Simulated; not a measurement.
Ionisation ladder of einsteinium, from Es22+ to Es43+. Each ion is in the ground configuration listed by NIST, and IE = E(next ion) - E(this ion). All-electron calculation, scalar-relativistic Kohn-Sham, PBEsol, spin-polarised, spherical densities, finite nucleus; open shells are filled with parallel spins first (spin-orbit coupling, left out, can overturn this in heavy ions); Fermi nuclear charge, rms radius 5.85 fm (estimated from 0.836 A^(1/3) + 0.57 fm). Program: a radial shooting solver on a logarithmic mesh with Libxc functionals.

species           configuration  E (hartree)  IE, Delta-SCF (eV)  IE, NIST (eV)    kind  error (eV)
Es22+             [Xe] 4f14 5d9  -33622.8258              614.44            606  theory        +8.4
Es23+             [Xe] 4f14 5d8  -33600.2457              646.15            638  theory        +8.2
Es24+             [Xe] 4f14 5d7  -33576.5000              678.11            672  theory        +6.1
Es25+             [Xe] 4f14 5d6  -33551.5800              710.23            705  theory        +5.2
Es26+             [Xe] 4f14 5d5  -33525.4795              751.51            738  theory       +13.5
Es27+             [Xe] 4f14 5d4  -33497.8620              785.06            790  theory        -4.9
Es28+             [Xe] 4f14 5d3  -33469.0117              818.86            824  theory        -5.1
Es29+             [Xe] 4f14 5d2  -33438.9193              852.86            861  theory        -8.1
Es30+             [Xe] 4f14 5d1  -33407.5772              887.01            895  theory        -8.0
Es31+                 [Xe] 4f14  -33374.9803              1085.4           1060  theory       +25.4
Es32+    [Kr] 4d10 4f14 5s2 5p5  -33335.0925              1122.2           1100  theory       +22.2
Es33+    [Kr] 4d10 4f14 5s2 5p4  -33293.8512              1158.8           1140  theory       +18.8
Es34+    [Kr] 4d10 4f14 5s2 5p3  -33251.2651              1204.9           1180  theory       +24.9
Es35+    [Kr] 4d10 4f14 5s2 5p2  -33206.9841              1242.7           1310  theory       -67.3
Es36+    [Kr] 4d10 4f14 5s2 5p1  -33161.3146              1280.2           1360  theory       -79.8
Es37+        [Kr] 4d10 4f14 5s2  -33114.2665              1495.4           1480  theory       +15.4
Es38+        [Kr] 4d10 4f14 5s1  -33059.3130              1540.2           1530  theory       +10.2
Es39+            [Kr] 4d10 4f14  -33002.7121              1833.7           1690  theory      +143.7
Es40+            [Kr] 4d10 4f13  -32935.3263              1906.5           1780  theory      +126.5
Es41+            [Kr] 4d10 4f12  -32865.2621              1980.4           1870  theory      +110.4
Es42+            [Kr] 4d10 4f11  -32792.4841              2055.2           1950  theory      +105.2
Es43+            [Kr] 4d10 4f10  -32716.9575              2130.9           2040  theory       +90.9

Reference values: NIST Atomic Spectra Database (exp. = measured, semi-emp. = semi-empirical, theory = theoretical value adopted there). The ionisation energy per charge of the ion left behind rises most, in proportion, at Es31+ ([Xe] 4f14), from 28.613 to 33.919 eV. Open shells are spherical and high-spin; term and fine-structure splittings are not resolved. Spin-orbit splitting is averaged out at the scalar-relativistic level.

Run times: 23 timed runs behind this took 0.19 to 0.26 s of wall time each (median 0.23 s), on one thread (processor not recorded).
